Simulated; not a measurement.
The multiplicity was assumed; other spin states weren't computed. The geometry has D4d symmetry (within 0.05 Å) and had no frequency check at the DFT level, so a distortion to lower symmetry isn't ruled out.

Species: C8H8Ni with the pieces (SMILES) C1=CC=C1, start 2 (charge 0, multiplicity 1).

All values below come from an electronic-structure code with PBE-D3(BJ)/def2-SVP. No frequencies were computed at this level.

Input:
```yaml
crystal:
  periodic: [false, false, false]
  atoms:
    - { symbol: Ni, position_ang: [-0.000708, -0.000083, 0.000088] }
    - { symbol: C, position_ang: [1.030154, -0.002478, 1.667804] }
    - { symbol: C, position_ang: [0.004979, 1.026593, 1.670429] }
    - { symbol: C, position_ang: [-1.024058, 0.001488, 1.672535] }
    - { symbol: C, position_ang: [0.001079, -1.027466, 1.670314] }
    - { symbol: H, position_ang: [2.08064, -0.004573, 1.912811] }
    - { symbol: H, position_ang: [0.007761, 2.076315, 1.918507] }
    - { symbol: H, position_ang: [-2.07337, 0.003571, 1.92255] }
    - { symbol: H, position_ang: [-0.000324, -2.077479, 1.917197] }
    - { symbol: C, position_ang: [1.023921, 0.00019, -1.671804] }
    - { symbol: C, position_ang: [-0.002771, 1.027573, -1.669841] }
    - { symbol: C, position_ang: [-1.030212, 0.000743, -1.668436] }
    - { symbol: C, position_ang: [-0.003389, -1.026631, -1.670436] }
    - { symbol: H, position_ang: [2.073544, 0.000042, -1.920427] }
    - { symbol: H, position_ang: [-0.00287, 2.07746, -1.917286] }
    - { symbol: H, position_ang: [-2.080233, 0.00102, -1.915343] }
    - { symbol: H, position_ang: [-0.003944, -2.076385, -1.918462] }
basis:
  gaussian: { orbitals: def2-svp }
hamiltonian:
  xc: pbe
  dispersion: d3bj
relax:
  max_steps: 150
```

Output:

```
[...]
these checks for a lower state are left out or cut short: starts, cluster_reference, orbital_swaps, neighbouring_geometries, increment
2120 factors; their error is unknown
mean field -49438.61608402 eV, -1816.8356303902 hartree, gradient 1.1e-5 eV, S^2 0.000000; 0 other end points of the search recorded, 0 dependent functions left out
reference -49438.61613682 eV, -1816.8356323306 hartree; 42, 42 occupied and 141, 141 virtual orbitals, 2120 factors
relax step   3: F+E_penalty+E_count = -49439.08685710 eV  Δ(F+E_penalty+E_count) = -8.209e-2 eV  max|allowed force component| = 2.310e-1 eV/Å  Δτ_max = 0.0933 Å  (35 SCF iters, accepted)
these checks for a lower state are left out or cut short: starts, cluster_reference, orbital_swaps, neighbouring_geometries, increment
2120 factors; their error is unknown
mean field -49438.62662938 eV, -1816.8360179249 hartree, gradient 1.6e-5 eV, S^2 0.000000; 0 other end points of the search recorded, 0 dependent functions left out
reference -49438.62668198 eV, -1816.8360198578 hartree; 42, 42 occupied and 141, 141 virtual orbitals, 2120 factors
relax step   4: F+E_penalty+E_count = -49439.09631597 eV  Δ(F+E_penalty+E_count) = -9.459e-3 eV  max|allowed force component| = 4.116e-2 eV/Å  Δτ_max = 0.0271 Å  (35 SCF iters, accepted)
these checks for a lower state are left out or cut short: starts, cluster_reference, orbital_swaps, neighbouring_geometries, increment
2120 factors; their error is unknown
mean field -49438.62663488 eV, -1816.8360181273 hartree, gradient 2.0e-5 eV, S^2 0.000000; 0 other end points of the search recorded, 0 dependent functions left out
reference -49438.62668749 eV, -1816.8360200605 hartree; 42, 42 occupied and 141, 141 virtual orbitals, 2120 factors
relax step   5: F+E_penalty+E_count = -49439.09657988 eV  Δ(F+E_penalty+E_count) = -2.639e-4 eV  max|allowed force component| = 2.772e-3 eV/Å  Δτ_max = 0.0028 Å  (36 SCF iters, accepted)
these checks for a lower state are left out or cut short: starts, cluster_reference, orbital_swaps, neighbouring_geometries, increment
2120 factors; their error is unknown
mean field -49438.62673504 eV, -1816.8360218079 hartree, gradient 1.8e-5 eV, S^2 0.000000; 0 other end points of the search recorded, 0 dependent functions left out
reference -49438.62678765 eV, -1816.8360237414 hartree; 42, 42 occupied and 141, 141 virtual orbitals, 2120 factors
relax step   6: F+E_penalty+E_count = -49439.09667384 eV  Δ(F+E_penalty+E_count) = -9.397e-5 eV  max|allowed force component| = 3.756e-3 eV/Å  Δτ_max = 0.0127 Å  (34 SCF iters, accepted)
these checks for a lower state are left out or cut short: starts, cluster_reference, orbital_swaps, neighbouring_geometries, increment
2120 factors; their error is unknown
mean field evaluation 64: about -49438.6258 eV, gradient 6.3e-1 eV
mean field -49438.62670775 eV, -1816.8360208052 hartree, gradient 1.9e-5 eV, S^2 0.000000; 0 other end points of the search recorded, 0 dependent functions left out
reference -49438.62676037 eV, -1816.8360227388 hartree; 42, 42 occupied and 141, 141 virtual orbitals, 2120 factors
relax step   7: F+E_penalty+E_count = -49439.09670843 eV  Δ(F+E_penalty+E_count) = -3.459e-5 eV  max|allowed force component| = 3.293e-3 eV/Å  Δτ_max = 0.0023 Å  (35 SCF iters, accepted)
these checks for a lower state are left out or cut short: starts, cluster_reference, orbital_swaps, neighbouring_geometries, increment
2120 factors; their error is unknown
mean field -49438.62681883 eV, -1816.8360248871 hartree, gradient 1.7e-5 eV, S^2 0.000000; 0 other end points of the search recorded, 0 dependent functions left out
reference -49438.62687151 eV, -1816.8360268231 hartree; 42, 42 occupied and 141, 141 virtual orbitals, 2120 factors
relax step   8: F+E_penalty+E_count = -49439.09721907 eV  Δ(F+E_penalty+E_count) = -5.106e-4 eV  max|allowed force component| = 2.557e-2 eV/Å  Δτ_max = 0.0290 Å  (34 SCF iters, accepted)
these checks for a lower state are left out or cut short: starts, cluster_reference, orbital_swaps, neighbouring_geometries, increment
2120 factors; their error is unknown
mean field -49438.62841322 eV, -1816.8360834798 hartree, gradient 2.0e-5 eV, S^2 0.000000; 0 other end points of the search recorded, 0 dependent functions left out
reference -49438.62846610 eV, -1816.8360854234 hartree; 42, 42 occupied and 141, 141 virtual orbitals, 2120 factors
relax step   9: F+E_penalty+E_count = -49439.09937008 eV  Δ(F+E_penalty+E_count) = -2.151e-3 eV  max|allowed force component| = 5.385e-2 eV/Å  Δτ_max = 0.0541 Å  (34 SCF iters, accepted)
these checks for a lower state are left out or cut short: starts, cluster_reference, orbital_swaps, neighbouring_geometries, increment
2120 factors; their error is unknown
mean field -49438.64052475 eV, -1816.8365285703 hartree, gradient 1.9e-5 eV, S^2 0.000000; 0 other end points of the search recorded, 0 dependent functions left out
reference -49438.64057910 eV, -1816.8365305678 hartree; 42, 42 occupied and 141, 141 virtual orbitals, 2120 factors
relax step  10: F+E_penalty+E_count = -49439.11322775 eV  Δ(F+E_penalty+E_count) = -1.386e-2 eV  max|allowed force component| = 2.625e-1 eV/Å  Δτ_max = 0.1997 Å  (40 SCF iters, accepted)
these checks for a lower state are left out or cut short: starts, cluster_reference, orbital_swaps, neighbouring_geometries, increment
2120 factors; their error is unknown
mean field evaluation 96: about -49438.6405 eV, gradient 5.1e-3 eV
mean field -49438.64045588 eV, -1816.8365260396 hartree, gradient 2.0e-5 eV, S^2 0.000000; 0 other end points of the search recorded, 0 dependent functions left out
reference -49438.64051134 eV, -1816.8365280777 hartree; 42, 42 occupied and 141, 141 virtual orbitals, 2120 factors
relax step  11: F+E_penalty+E_count = -49439.11167325 eV  Δ(F+E_penalty+E_count) = +1.555e-3 eV  max|allowed force component| = 4.580e-1 eV/Å  Δτ_max = 0.1942 Å  (39 SCF iters, rejected (line search))
these checks for a lower state are left out or cut short: starts, cluster_reference, orbital_swaps, neighbouring_geometries, increment
2120 factors; their error is unknown
mean field -49438.66843369 eV, -1816.8375542052 hartree, gradient 2.3e-5 eV, S^2 0.000000; 0 other end points of the search recorded, 0 dependent functions left out
reference -49438.66848857 eV, -1816.8375562219 hartree; 42, 42 occupied and 141, 141 virtual orbitals, 2120 factors
relax step  12: F+E_penalty+E_count = -49439.13929242 eV  Δ(F+E_penalty+E_count) = -2.606e-2 eV  max|allowed force component| = 1.182e-1 eV/Å  Δτ_max = 0.0948 Å  (34 SCF iters, accepted)
these checks for a lower state are left out or cut short: starts, cluster_reference, orbital_swaps, neighbouring_geometries, increment
2120 factors; their error is unknown
mean field -49438.68780210 eV, -1816.8382659810 hartree, gradient 1.0e-5 eV, S^2 0.000000; 0 other end points of the search recorded, 0 dependent functions left out
reference -49438.68785736 eV, -1816.8382680117 hartree; 42, 42 occupied and 141, 141 virtual orbitals, 2120 factors
relax step  13: F+E_penalty+E_count = -49439.15799465 eV  Δ(F+E_penalty+E_count) = -1.870e-2 eV  max|allowed force component| = 7.569e-2 eV/Å  Δτ_max = 0.0975 Å  (35 SCF iters, accepted)
these checks for a lower state are left out or cut short: starts, cluster_reference, orbital_swaps, neighbouring_geometries, increment
2120 factors; their error is unknown
mean field -49438.70336997 eV, -1816.8388380896 hartree, gradient 4.6e-5 eV, S^2 0.000000; 0 other end points of the search recorded, 0 dependent functions left out
reference -49438.70342495 eV, -1816.8388401102 hartree; 42, 42 occupied and 141, 141 virtual orbitals, 2120 factors
relax step  14: F+E_penalty+E_count = -49439.17313773 eV  Δ(F+E_penalty+E_count) = -1.514e-2 eV  max|allowed force component| = 2.207e-1 eV/Å  Δτ_max = 0.1463 Å  (34 SCF iters, accepted)
these checks for a lower state are left out or cut short: starts, cluster_reference, orbital_swaps, neighbouring_geometries, increment
2120 factors; their error is unknown
mean field -49438.71217141 eV, -1816.8391615367 hartree, gradient 1.1e-5 eV, S^2 0.000000; 0 other end points of the search recorded, 0 dependent functions left out
reference -49438.71222622 eV, -1816.8391635508 hartree; 42, 42 occupied and 141, 141 virtual orbitals, 2120 factors
relax step  15: F+E_penalty+E_count = -49439.18188335 eV  Δ(F+E_penalty+E_count) = -8.746e-3 eV  max|allowed force component| = 1.447e-1 eV/Å  Δτ_max = 0.0540 Å  (35 SCF iters, accepted)
these checks for a lower state are left out or cut short: starts, cluster_reference, orbital_swaps, neighbouring_geometries, increment
2120 factors; their error is unknown
mean field evaluation 128: about -49438.8643 eV, gradient 8.7e-2 eV
mean field -49438.72106376 eV, -1816.8394883245 hartree, gradient 2.7e-5 eV, S^2 0.000000; 0 other end points of the search recorded, 0 dependent functions left out
reference -49438.72111832 eV, -1816.8394903296 hartree; 42, 42 occupied and 141, 141 virtual orbitals, 2120 factors
relax step  16: F+E_penalty+E_count = -49439.19111450 eV  Δ(F+E_penalty+E_count) = -9.231e-3 eV  max|allowed force component| = 1.035e-1 eV/Å  Δτ_max = 0.0743 Å  (34 SCF iters, accepted)
these checks for a lower state are left out or cut short: starts, cluster_reference, orbital_swaps, neighbouring_geometries, increment
2120 factors; their error is unknown
mean field -49438.72406499 eV, -1816.8395986177 hartree, gradient 1.1e-5 eV, S^2 0.000000; 0 other end points of the search recorded, 0 dependent functions left out
reference -49438.72411928 eV, -1816.8396006129 hartree; 42, 42 occupied and 141, 141 virtual orbitals, 2120 factors
relax step  17: F+E_penalty+E_count = -49439.19464625 eV  Δ(F+E_penalty+E_count) = -3.532e-3 eV  max|allowed force component| = 4.661e-2 eV/Å  Δτ_max = 0.0627 Å  (35 SCF iters, accepted)
these checks for a lower state are left out or cut short: starts, cluster_reference, orbital_swaps, neighbouring_geometries, increment
2120 factors; their error is unknown
mean field -49438.72437591 eV, -1816.8396100437 hartree, gradient 1.7e-5 eV, S^2 0.000000; 0 other end points of the search recorded, 0 dependent functions left out
reference -49438.72443003 eV, -1816.8396120325 hartree; 42, 42 occupied and 141, 141 virtual orbitals, 2120 factors
relax step  18: F+E_penalty+E_count = -49439.19531770 eV  Δ(F+E_penalty+E_count) = -6.715e-4 eV  max|allowed force component| = 4.416e-2 eV/Å  Δτ_max = 0.0329 Å  (35 SCF iters, accepted)
these checks for a lower state are left out or cut short: starts, cluster_reference, orbital_swaps, neighbouring_geometries, increment
2120 factors; their error is unknown
mean field -49438.72434369 eV, -1816.8396088595 hartree, gradient 2.0e-5 eV, S^2 0.000000; 0 other end points of the search recorded, 0 dependent functions left out
reference -49438.72439776 eV, -1816.8396108467 hartree; 42, 42 occupied and 141, 141 virtual orbitals, 2120 factors
relax step  19: F+E_penalty+E_count = -49439.19546409 eV  Δ(F+E_penalty+E_count) = -1.464e-4 eV  max|allowed force component| = 1.381e-2 eV/Å  Δτ_max = 0.0088 Å  (36 SCF iters, accepted)
these checks for a lower state are left out or cut short: starts, cluster_reference, orbital_swaps, neighbouring_geometries, increment
2120 factors; their error is unknown
mean field evaluation 160: about -49438.7244 eV, gradient 1.9e-5 eV
mean field -49438.72438093 eV, -1816.8396102281 hartree, gradient 1.9e-5 eV, S^2 0.000000; 0 other end points of the search recorded, 0 dependent functions left out
reference -49438.72443501 eV, -1816.8396122157 hartree; 42, 42 occupied and 141, 141 virtual orbitals, 2120 factors
relax step  20: F+E_penalty+E_count = -49439.19551549 eV  Δ(F+E_penalty+E_count) = -5.140e-5 eV  max|allowed force component| = 2.789e-4 eV/Å  Δτ_max = 0.0033 Å  (35 SCF iters, accepted)
2120 factors; their error is unknown
mean field -49438.72438093 eV, -1816.8396102281 hartree, gradient 2.0e-5 eV, S^2 0.000000; 1 other end points of the search recorded, 0 dependent functions left out
reference -49438.72443501 eV, -1816.8396122157 hartree; 42, 42 occupied and 141, 141 virtual orbitals, 2120 factors
Total energy: -49439.19556957 eV, -1816.8569260915 hartree
Atom 0 at     0.000051    -0.000003     0.000012 Å, force    -0.000039     0.000000     0.000028 eV/Å
Atom 1 at     0.959554    -0.400471     1.699434 Å, force     0.000067     0.000103     0.000037 eV/Å
Atom 2 at     0.403078     0.955880     1.700874 Å, force    -0.000148     0.000097    -0.000041 eV/Å
Atom 3 at    -0.953274     0.399401     1.703148 Å, force     0.000026    -0.000141    -0.000001 eV/Å
Atom 4 at    -0.396794    -0.956951     1.701731 Å, force     0.000097    -0.000062    -0.000092 eV/Å
Atom 5 at     1.968826    -0.822564     1.771249 Å, force     0.000113     0.000279     0.000066 eV/Å
Atom 6 at     0.825277     1.964992     1.774282 Å, force    -0.000261     0.000128    -0.000132 eV/Å
Atom 7 at    -1.962283     0.821447     1.778826 Å, force    -0.000110    -0.000268     0.000144 eV/Å
Atom 8 at    -0.818715    -1.966115     1.776021 Å, force     0.000232    -0.000096    -0.000113 eV/Å
Atom 9 at     0.954171     0.398354    -1.702935 Å, force     0.000057    -0.000101    -0.000025 eV/Å
Atom 10 at    -0.400952     0.957815    -1.700237 Å, force     0.000130     0.000071     0.000047 eV/Å
Atom 11 at    -0.960415    -0.397307    -1.699602 Å, force    -0.000030     0.000091     0.000023 eV/Å
Atom 12 at     0.394710    -0.956769    -1.702308 Å, force    -0.000158    -0.000060    -0.000017 eV/Å
Atom 13 at     1.964097     0.818219    -1.778508 Å, force     0.000083    -0.000270     0.000017 eV/Å
Atom 14 at    -0.820927     1.967905    -1.772957 Å, force     0.000247     0.000114     0.000054 eV/Å
Atom 15 at    -1.970624    -0.817126    -1.771595 Å, force    -0.000037     0.000277    -0.000064 eV/Å
Atom 16 at     0.814419    -1.966806    -1.777235 Å, force    -0.000269    -0.000162     0.000070 eV/Å
Dipole moment:    -0.000013    -0.000001    -0.000002 e Å
```

Cost: roughly 5 core-minutes.
